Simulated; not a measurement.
SiH2Me(nBu) (C₅H₁₄Si). Charge 0, multiplicity 3. Geometry PBE-D4/def2-SVP, that of the neutral singlet.

```xyz
20

Si    1.395   -1.247    0.959
H     1.143   -2.695    0.610
H     2.668   -0.833    0.260
C     1.607   -1.068    2.831
H     0.689   -1.387    3.365
H     1.816   -0.014    3.107
H     2.449   -1.690    3.199
C    -0.045   -0.187    0.322
C    -0.295   -0.292   -1.192
C    -1.493    0.525   -1.704
C    -1.339    2.040   -1.554
H    -0.961   -0.485    0.882
H     0.159    0.865    0.618
H     0.620    0.025   -1.741
H    -0.450   -1.359   -1.463
H    -1.658    0.279   -2.775
H    -2.412    0.190   -1.173
H    -2.213    2.580   -1.973
H    -1.245    2.346   -0.492
H    -0.435    2.407   -2.085
```

At PBE0-D4/def2-TZVP a singlet of charge 0 lies 7.53 eV below the triplet at the same geometry.

Problem. Estimate the α-spin orbital energies around the gap (eV) with PBE-D4/def2-TZVP, r2SCAN-D4/def2-TZVP, PBE0-D4/def2-TZVP.

Solution. 
```
orbital  PBE-D4/def2-TZVP  r2SCAN-D4/def2-TZVP  PBE0-D4/def2-TZVP
 HOMO−5             -8.57                -8.92              -9.98
 HOMO−4             -8.48                -8.88              -9.93
 HOMO−3             -8.41                -8.75              -9.80
 HOMO−2             -8.11                -8.36              -9.36
 HOMO−1             -7.96                -8.27              -9.31
   HOMO             -0.61                -0.62              -1.04
   LUMO             -0.30                 0.05               0.46
 LUMO+1              0.42                 0.73               1.10
 LUMO+2              0.54                 0.78               1.29
 LUMO+3              0.65                 0.97               1.45
 LUMO+4              0.87                 1.19               1.68
 LUMO+5              0.95                 1.38               1.77
 β HOMO             -7.78                -8.05              -9.04
 β LUMO             -7.58                -7.45              -6.83
```

Wall-clock times with 20 atoms in the input: PBE-D4/def2-TZVP single point, 30 s; r2SCAN-D4/def2-TZVP single point, 49 s; PBE0-D4/def2-TZVP single point, 65 s. They ran on 4 threads of Intel Xeon at 2.5 GHz. Launch command: `dft run in.yaml --threads 4 --pin off --events-out ev --progress --plain --max-ram 4787MiB`. This isn't a like-for-like benchmark. The hosts were shared with other jobs. The program was a development build.
